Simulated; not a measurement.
Basis-set extrapolation for C$_{3}$H$_{8}$BN (PBE0-D4/def2-TZVP geometry, frozen core). Multiplicity 1, RHF reference.

|  | def2-TZVPP | def2-QZVPP |
| --- | --- | --- |
| HF | -197.408549 | -197.417809 |
| MP2 correlation | -0.837126 | -0.889905 |
| CCSD(T) correlation | -0.915353 | not run |

Energies in hartree. Use E(X) = E(∞) + A·exp(−7.88·√X) for Hartree–Fock and E(X) = E(∞) + B·X^(−2.97) for correlation, with X = 3 and 4, and add CCSD(T) minus MP2 of the smaller set to the MP2 limit.

What is the CCSD(T) energy at the basis-set limit?

HF limit: -197.417809 + (-0.009260) × 0.13774 = -197.41908. MP2 limit: -0.889905 + (-0.052779) × 0.74074 = -0.92900. Higher-order term: -0.915353 − (-0.837126) = -0.07823. Total: -198.42631 hartree, 268.9 kJ/mol below CCSD(T)/def2-TZVPP.

Wall times of runs on this molecule (13 atoms): PBE0-D4/def2-TZVPP single point, 3.4 s; CCSD(T)/def2-TZVPP single point, 3.1 min. They ran on 4 threads of Arm Neoverse V1. The hosts were shared, so the times are rough. The program was a development build.
